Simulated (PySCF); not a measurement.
C4H6Cl2N2Pd, charge +2, singlet, geometry from GFN2-xTB of the parent state (such geometries of metal compounds can be far from the true shape) (the multiplicity is a formal guess) (all electrons, no relativity); R2SCAN/3-21G (PySCF).

Here is a job for PySCF.
```python
from pyscf import gto, scf, dft

mol = gto.M(
    atom='''
Pd   -0.00052854    0.00016172    0.00138158
Cl    2.06039222   -0.85930075   -0.04927629
Cl   -2.06120135    0.85978738    0.05520404
C     1.72787632    4.14333751    0.00874632
C     1.18436319    2.83949386    0.00735554
N     0.74100655    1.77763607    0.00648566
H     2.20988985    4.34344129   -0.94979058
H     2.46731547    4.23431437    0.80628079
H     0.93379721    4.87438437    0.17025974
C    -1.72439518   -4.14475846   -0.02225999
C    -1.18280474   -2.84014499   -0.01362012
N    -0.74170756   -1.77735069   -0.00614858
H    -2.62554491   -4.17476239    0.59270535
H    -0.99375528   -4.85067321    0.37647515
H    -1.97896453   -4.43198127   -1.04394452
''',
    basis='3-21g',
    charge=2,
    verbose=4,
)

mf = dft.RKS(mol)
mf.xc = 'r2scan'
mf.kernel()
mf.analyze()
```

It wrote (shortened):

```
PySCF version 2.14.0

[INPUT] verbose = 4
[INPUT] num. atoms = 15
[INPUT] num. electrons = 122
[INPUT] charge = 2
[INPUT] spin (= nelec alpha-beta = 2S) = 0
[INPUT] symmetry False subgroup None
[INPUT] Mole.unit = angstrom
[INPUT] Symbol           X                Y                Z      unit          X                Y                Z       unit  Magmom
[...]
nuclear repulsion = 1135.87149077179
number of shells = 70
number of NR pGTOs = 243
number of NR cGTOs = 128
basis = 3-21g
ecp = {}

******** <class 'pyscf.dft.rks.RKS'> ********
method = RKS
initial guess = minao
damping factor = 0
level_shift factor = 0
DIIS = <class 'pyscf.scf.diis.CDIIS'>
diis_start_cycle = 1
diis_space = 8
diis_damp = 0
SCF conv_tol = 1e-09
SCF conv_tol_grad = None
SCF max_cycles = 50
direct_scf = True
direct_scf_tol = 1e-13
XC library pyscf.dft.libxc version 7.1.2
    S. Lehtola, C. Steigemann, M. J. T. Oliveira, and M. A. L. Marques,  SoftwareX 7, 1–5 (2018)
XC functionals = r2scan
    J. W. Furness, A. D. Kaplan, J. Ning, J. P. Perdew, and J. Sun,  J. Phys. Chem. Lett. 11, 8208–8215 (2020)
    J. W. Furness, A. D. Kaplan, J. Ning, J. P. Perdew, and J. Sun,  J. Phys. Chem. Lett. 11, 9248–9248 (2020)
    J. W. Furness, A. D. Kaplan, J. Ning, J. P. Perdew, and J. Sun,  J. Phys. Chem. Lett. 11, 8208–8215 (2020)
    J. W. Furness, A. D. Kaplan, J. Ning, J. P. Perdew, and J. Sun,  J. Phys. Chem. Lett. 11, 9248–9248 (2020)
radial grids:
    Treutler-Ahlrichs [JCP 102, 346 (1995); DOI:10.1063/1.469408] (M4) radial grids

becke partition: Becke, JCP 88, 2547 (1988); DOI:10.1063/1.454033
pruning grids: <function nwchem_prune>
grids dens level: 3
symmetrized grids: False
atomic radii adjust function: <function treutler_atomic_radii_adjust>
small_rho_cutoff = 0
Set gradient conv threshold to 3.16228e-05
Initial guess from minao.
tot grids = 203064
init E= -6088.70927841914
[...]
cycle= 1 E= -6094.30124581386  delta_E= -5.59  |g|= 2.64  |ddm|= 4.61
[...]
cycle= 2 E= -6088.9667508318  delta_E= 5.33  |g|= 4.89  |ddm|= 9.28
[...]
cycle= 3 E= -6094.88162567695  delta_E= -5.91  |g|= 2.13  |ddm|=  8.1
[...]
cycle= 4 E= -6095.19545173378  delta_E= -0.314  |g|= 1.93  |ddm|= 3.08
[...]
cycle= 5 E= -6096.04518961268  delta_E= -0.85  |g|= 0.678  |ddm|=  2.6
[...]
cycle= 6 E= -6095.64857054006  delta_E= 0.397  |g|= 1.09  |ddm|= 2.41
[...]
cycle= 7 E= -6095.96440084675  delta_E= -0.316  |g|= 0.724  |ddm|=  2.2

WARN: HOMO -0.620709940511494 == LUMO -0.61995457733039

cycle= 8 E= -6096.11295104043  delta_E= -0.149  |g|= 0.481  |ddm|= 1.63

WARN: HOMO -0.622416852691686 == LUMO -0.621998922910532

cycle= 9 E= -6095.95256647385  delta_E= 0.16  |g|= 0.587  |ddm|= 2.19
[...]
cycle= 10 E= -6096.04600935126  delta_E= -0.0934  |g|= 0.598  |ddm|= 2.14

WARN: HOMO -0.62363187813951 == LUMO -0.623200003255997

cycle= 11 E= -6096.21821471197  delta_E= -0.172  |g|= 0.12  |ddm|= 2.39
[...]
cycle= 12 E= -6096.1803703081  delta_E= 0.0378  |g|= 0.271  |ddm|= 2.39
[...]
cycle= 13 E= -6095.9462602651  delta_E= 0.234  |g|= 0.596  |ddm|= 2.14
[...]
cycle= 14 E= -6095.95651107355  delta_E= -0.0103  |g|= 0.579  |ddm|= 0.0542
[...]
cycle= 15 E= -6095.95310921166  delta_E= 0.0034  |g|= 0.584  |ddm|= 0.0279
[...]
cycle= 16 E= -6095.96398200778  delta_E= -0.0109  |g|= 0.561  |ddm|=  0.1

WARN: HOMO -0.626043058872622 == LUMO -0.625692984957452

cycle= 17 E= -6096.19952131944  delta_E= -0.236  |g|= 0.232  |ddm|= 2.19
[...]
cycle= 18 E= -6095.95776810075  delta_E= 0.242  |g|= 0.573  |ddm|= 2.19

WARN: HOMO -0.627082141509316 == LUMO -0.626830013832542

cycle= 19 E= -6096.16797243845  delta_E= -0.21  |g|= 0.318  |ddm|= 2.14
[...]
cycle= 20 E= -6096.07006004309  delta_E= 0.0979  |g|= 0.568  |ddm|= 2.38
[...]
cycle= 21 E= -6096.10422577693  delta_E= -0.0342  |g|= 0.511  |ddm|= 2.37
[...]
cycle= 22 E= -6096.19569206622  delta_E= -0.0915  |g|= 0.149  |ddm|= 0.635
[...]
cycle= 23 E= -6096.21757490407  delta_E= -0.0219  |g|= 0.11  |ddm|= 2.41
[...]
cycle= 24 E= -6096.22075758326  delta_E= -0.00318  |g|= 0.0629  |ddm|= 0.408
[...]
cycle= 25 E= -6095.9558236252  delta_E= 0.265  |g|= 0.579  |ddm|= 2.19
[...]
cycle= 26 E= -6095.95535574043  delta_E= 0.000468  |g|= 0.579  |ddm|= 0.0823
[...]
cycle= 27 E= -6095.95629453674  delta_E= -0.000939  |g|= 0.578  |ddm|= 0.0295

WARN: HOMO -0.62695205949407 == LUMO -0.625990908067519

cycle= 28 E= -6095.95634349546  delta_E= -4.9e-05  |g|= 0.577  |ddm|= 0.0276

WARN: HOMO -0.626434881376488 == LUMO -0.626287351701186

cycle= 29 E= -6096.1941878378  delta_E= -0.238  |g|= 0.196  |ddm|= 2.15
[...]
cycle= 30 E= -6096.15653765527  delta_E= 0.0377  |g|= 0.36  |ddm|= 1.03
[...]
cycle= 31 E= -6096.17873467862  delta_E= -0.0222  |g|= 0.275  |ddm|= 0.271

WARN: HOMO -0.626075302438604 == LUMO -0.625920015562882

cycle= 32 E= -6096.17077520309  delta_E= 0.00796  |g|= 0.316  |ddm|= 1.13
[...]
cycle= 33 E= -6096.14636719951  delta_E= 0.0244  |g|= 0.414  |ddm|= 1.69
[...]
cycle= 34 E= -6096.19193619623  delta_E= -0.0456  |g|= 0.283  |ddm|= 0.943
[...]
cycle= 35 E= -6096.21907134875  delta_E= -0.0271  |g|= 0.101  |ddm|= 0.572
[...]
cycle= 36 E= -6095.95717822554  delta_E= 0.262  |g|= 0.578  |ddm|=  2.2
[...]
cycle= 37 E= -6095.95796322771  delta_E= -0.000785  |g|= 0.576  |ddm|= 0.0214
[...]
cycle= 38 E= -6095.9539707781  delta_E= 0.00399  |g|= 0.58  |ddm|= 0.0827

WARN: HOMO -0.626274176806229 == LUMO -0.626150299989443

cycle= 39 E= -6095.9515266156  delta_E= 0.00244  |g|= 0.585  |ddm|= 0.0675

WARN: HOMO -0.626190281280328 == LUMO -0.625806315912011

cycle= 40 E= -6096.17195361429  delta_E= -0.22  |g|= 0.317  |ddm|= 2.13

WARN: HOMO -0.626466038143882 == LUMO -0.625588569685176

cycle= 41 E= -6096.16337511247  delta_E= 0.00858  |g|= 0.35  |ddm|= 0.528
[...]
cycle= 42 E= -6095.95307506789  delta_E= 0.21  |g|= 0.581  |ddm|= 2.14
[...]
cycle= 43 E= -6095.95649222795  delta_E= -0.00342  |g|= 0.573  |ddm|= 0.0888
[...]
cycle= 44 E= -6096.20184926077  delta_E= -0.245  |g|= 0.28  |ddm|= 2.22
[...]
cycle= 45 E= -6096.21696810847  delta_E= -0.0151  |g|= 0.126  |ddm|= 0.293
[...]
cycle= 46 E= -6096.19961021522  delta_E= 0.0174  |g|= 0.234  |ddm|= 0.395
[...]
cycle= 47 E= -6096.18306677217  delta_E= 0.0165  |g|= 0.239  |ddm|= 2.39

WARN: HOMO -0.62647341827717 == LUMO -0.625706217225541

cycle= 48 E= -6096.19724621518  delta_E= -0.0142  |g|= 0.164  |ddm|= 0.745

WARN: HOMO -0.626147714893185 == LUMO -0.625231148612319

cycle= 49 E= -6096.19307915967  delta_E= 0.00417  |g|= 0.178  |ddm|= 1.56
[...]
cycle= 50 E= -6096.21763874148  delta_E= -0.0246  |g|= 0.111  |ddm|= 2.38
SCF not converged.
SCF energy = -6096.21763874148
**** SCF Summaries ****
Total Energy =                       -6096.217638741482915
Nuclear Repulsion Energy =            1135.871490771785147
One-electron Energy =               -10633.077773375494871
Two-electron Energy =                 3400.988643862226581
Two-electron Coulomb Energy =         3634.647902580046321
DFT Exchange-Correlation Energy =     -233.659258717819654
HOMO-LUMO gap [eV] =                     0.029611791047608
**** MO energy ****
[...]
 ** Mulliken pop on meta-lowdin orthogonal AOs  **
 ** Mulliken pop  **
 ** Mulliken atomic charges  **
charge of    0Pd =      1.42782
charge of    1Cl =      0.12528
charge of    2Cl =     -0.02912
charge of    3C =     -0.32934
charge of    4C =      0.29850
charge of    5N =     -0.35405
charge of    6H =      0.20652
charge of    7H =      0.20676
charge of    8H =      0.20735
charge of    9C =     -0.33149
charge of   10C =      0.28451
charge of   11N =     -0.33238
charge of   12H =      0.20672
charge of   13H =      0.20706
charge of   14H =      0.20586

WARN: System has nonzero charge 2; the dipole moment is origin-dependent.
Location of origin: [0. 0. 0.]

Dipole moment(X, Y, Z, Debye):  1.57471, -0.56456, -0.05999
```

The run did not converge; its last values are not results.
